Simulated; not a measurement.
Values are calculated unless marked as measured or tabulated.
Ac+, 88 electrons, occupied as [Rn] 7s2 (the NIST ground configuration).

Code: a radial shooting solver on a logarithmic mesh with Libxc functionals. Model: Dirac Kohn-Sham, PBE, spin-unpolarised, spherical densities, point nucleus.

Energy parts (hartree):
part                       energy
total                 -25785.8948
kinetic                31103.4256
electron-nucleus      -66103.6099
Hartree                 9664.6345
exchange-correlation    -450.3450

Orbitals (lengths in bohr, moments of r in powers of bohr; r(90%) holds 90 % of the orbital's charge):
[
 {"orbital": "1s1/2", "occ.": "2", "eigenvalue (hartree)": "-3928.436", "r(90%)": "0.0264", "<1/r>": "116.1", "<r^2>": "0.0002867", "<r^4>": "2.327e-07", "small-component weight": "1.18e-01"},
 {"orbital": "2s1/2", "occ.": "2", "eigenvalue (hartree)": "-724.6246", "r(90%)": "0.0938", "<1/r>": "29.12", "<r^2>": "0.004250", "<r^4>": "0.00003214", "small-component weight": "2.77e-02"},
 {"orbital": "2p1/2", "occ.": "2", "eigenvalue (hartree)": "-697.8124", "r(90%)": "0.0815", "<1/r>": "29.01", "<r^2>": "0.002950", "<r^4>": "0.00001858", "small-component weight": "2.78e-02"},
 {"orbital": "2p3/2", "occ.": "4", "eigenvalue (hartree)": "-578.3246", "r(90%)": "0.0945", "<1/r>": "21.93", "<r^2>": "0.004120", "<r^4>": "0.00003335", "small-component weight": "2.38e-02"},
 {"orbital": "3s1/2", "occ.": "2", "eigenvalue (hartree)": "-180.8467", "r(90%)": "0.228", "<1/r>": "10.62", "<r^2>": "0.02749", "<r^4>": "0.001147", "small-component weight": "9.44e-03"},
 {"orbital": "3p1/2", "occ.": "2", "eigenvalue (hartree)": "-168.7117", "r(90%)": "0.220", "<1/r>": "10.52", "<r^2>": "0.02479", "<r^4>": "0.0009798", "small-component weight": "9.39e-03"},
 {"orbital": "3p3/2", "occ.": "4", "eigenvalue (hartree)": "-141.4261", "r(90%)": "0.244", "<1/r>": "8.649", "<r^2>": "0.03097", "<r^4>": "0.001502", "small-component weight": "8.21e-03"},
 {"orbital": "3d3/2", "occ.": "4", "eigenvalue (hartree)": "-122.0472", "r(90%)": "0.219", "<1/r>": "8.552", "<r^2>": "0.02335", "<r^4>": "0.0009603", "small-component weight": "8.11e-03"},
 {"orbital": "3d5/2", "occ.": "6", "eigenvalue (hartree)": "-116.4215", "r(90%)": "0.226", "<1/r>": "8.163", "<r^2>": "0.02500", "<r^4>": "0.001087", "small-component weight": "7.81e-03"},
 {"orbital": "4s1/2", "occ.": "2", "eigenvalue (hartree)": "-45.12089", "r(90%)": "0.484", "<1/r>": "4.541", "<r^2>": "0.1287", "<r^4>": "0.02378", "small-component weight": "3.37e-03"},
 {"orbital": "4p1/2", "occ.": "2", "eigenvalue (hartree)": "-39.71817", "r(90%)": "0.488", "<1/r>": "4.427", "<r^2>": "0.1290", "<r^4>": "0.02448", "small-component weight": "3.27e-03"},
 {"orbital": "4p3/2", "occ.": "4", "eigenvalue (hartree)": "-32.72897", "r(90%)": "0.538", "<1/r>": "3.785", "<r^2>": "0.1575", "<r^4>": "0.03630", "small-component weight": "2.82e-03"},
 {"orbital": "4d3/2", "occ.": "4", "eigenvalue (hartree)": "-24.07618", "r(90%)": "0.551", "<1/r>": "3.600", "<r^2>": "0.1587", "<r^4>": "0.03909", "small-component weight": "2.61e-03"},
 {"orbital": "4d5/2", "occ.": "6", "eigenvalue (hartree)": "-22.78128", "r(90%)": "0.566", "<1/r>": "3.464", "<r^2>": "0.1680", "<r^4>": "0.04369", "small-component weight": "2.50e-03"},
 {"orbital": "4f5/2", "occ.": "6", "eigenvalue (hartree)": "-11.44380", "r(90%)": "0.587", "<1/r>": "3.180", "<r^2>": "0.1666", "<r^4>": "0.05058", "small-component weight": "2.16e-03"},
 {"orbital": "4f7/2", "occ.": "8", "eigenvalue (hartree)": "-11.11767", "r(90%)": "0.595", "<1/r>": "3.129", "<r^2>": "0.1714", "<r^4>": "0.05347", "small-component weight": "2.11e-03"},
 {"orbital": "5s1/2", "occ.": "2", "eigenvalue (hartree)": "-9.87348", "r(90%)": "1.01", "<1/r>": "1.982", "<r^2>": "0.5712", "<r^4>": "0.4596", "small-component weight": "1.04e-03"},
 {"orbital": "5p1/2", "occ.": "2", "eigenvalue (hartree)": "-7.84332", "r(90%)": "1.07", "<1/r>": "1.868", "<r^2>": "0.6285", "<r^4>": "0.5671", "small-component weight": "9.45e-04"},
 {"orbital": "5p3/2", "occ.": "4", "eigenvalue (hartree)": "-6.27625", "r(90%)": "1.18", "<1/r>": "1.633", "<r^2>": "0.7699", "<r^4>": "0.8523", "small-component weight": "7.96e-04"},
 {"orbital": "5d3/2", "occ.": "4", "eigenvalue (hartree)": "-3.32477", "r(90%)": "1.38", "<1/r>": "1.402", "<r^2>": "1.016", "<r^4>": "1.578", "small-component weight": "6.10e-04"},
 {"orbital": "5d5/2", "occ.": "6", "eigenvalue (hartree)": "-3.09803", "r(90%)": "1.43", "<1/r>": "1.353", "<r^2>": "1.080", "<r^4>": "1.788", "small-component weight": "5.78e-04"},
 {"orbital": "6s1/2", "occ.": "2", "eigenvalue (hartree)": "-1.74188", "r(90%)": "2.27", "<1/r>": "0.8272", "<r^2>": "2.853", "<r^4>": "11.68", "small-component weight": "2.43e-04"},
 {"orbital": "6p1/2", "occ.": "2", "eigenvalue (hartree)": "-1.17727", "r(90%)": "2.58", "<1/r>": "0.7277", "<r^2>": "3.630", "<r^4>": "19.51", "small-component weight": "1.92e-04"},
 {"orbital": "6p3/2", "occ.": "4", "eigenvalue (hartree)": "-0.92637", "r(90%)": "2.92", "<1/r>": "0.6347", "<r^2>": "4.614", "<r^4>": "31.76", "small-component weight": "1.52e-04"},
 {"orbital": "7s1/2", "occ.": "2", "eigenvalue (hartree)": "-0.34023", "r(90%)": "5.62", "<1/r>": "0.3196", "<r^2>": "17.32", "<r^4>": "433.1", "small-component weight": "4.15e-05"}
]

The highest occupied level is 7s1/2 at -9.258 eV. The density falls to 0.001 e/bohr^3 at r = 5.15 bohr. For comparison, the ionisation energy in NIST's Atomic Spectra Database is 11.75 eV (semi-empirical). In exact Kohn-Sham theory the highest level is minus the ionisation energy, but local and semilocal functionals leave it too shallow, through self-interaction and a potential that decays too fast; potentials with the right tail come closer. Summed over all electrons, <r^2> = 87.74 bohr^2, which gives a Langevin (diamagnetic) susceptibility term of -69.5 x 10^-6 cm^3/mol.

Run time: the run behind this took 0.16 s of wall time on one thread (processor not recorded).
